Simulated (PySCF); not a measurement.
C4H8GaNO2.
SMILES: `COC(=O)CC#[N+][GaH3-]`

Torsions of this conformer, `[CH3:1][O:2][C:3](=[O:4])[CH2:5][C:6]#[N+:7][GaH3-:8]`: C1–O2–C3–O4 1°, O2–C3–C5–C6 12°.

The closed-shell ground state was solved at several levels (PySCF, density fitting, gas phase). One conformer (not necessarily the lowest) at the PBE0-D3(BJ)/def2-SVP geometry, without solvent, vibrations or thermal averaging. Relativistic effects, spin–orbit coupling among them, are left out although an element past zinc is present.

| level | basis functions | total energy (Eh) | HOMO (eV) | LUMO (eV) | gap (eV) | dipole (D) |
| --- | --- | --- | --- | --- | --- | --- |
| mPW1PW91/pcSseg-1 | 200 | -2287.0910 | -7.44 | -0.96 | 6.48 | 6.07 |
| CAM-B3LYP/def2-SVPD | 248 | -2286.7305 | -8.71 | 0.09 | 8.80 | 5.95 |
| PBE0/pcSseg-1 | 200 | -2286.3594 | -7.41 | -0.92 | 6.49 | 6.08 |

Q: Estimate the row for B3LYP/pcJ-1 (pcSseg-1 on Ga), a basis of 310 functions; the other rows only guide the guess.

A: Total energy -2287.1397 Eh, HOMO -7.21 eV, LUMO -1.20 eV, gap 6.01 eV, dipole 6.07 D.

Q: Over all these levels, which gives the widest orbital gap and which the narrowest?

A: CAM-B3LYP/def2-SVPD (range-separated hybrid) has the widest, 8.80 eV, and B3LYP/pcJ-1 (pcSseg-1 on Ga) (global hybrid, 20 % exact exchange) the narrowest, 6.01 eV. Functional and basis both differ between the two, so the spread mixes both effects.

Q: How far do the dipole and the HOMO energy spread over the levels?

A: The dipole runs from 5.95 to 6.08 D (mean 6.04 D) and the HOMO from -8.71 to -7.21 eV.

Time and hardware: 4 timed runs behind this (inputs of 16 atoms) took 55 s to 6.3 min of wall time each, on one thread of Arm Neoverse N1. For example: mPW1PW91/pcSseg-1 NMR shielding, 55 s; PBE0/pcSseg-1 NMR shielding, 61 s; TDDFT CAM-B3LYP/def2-SVPD, 6.3 min. Each time covers all that its run computed. The hosts were shared with other jobs, which can slow a run.
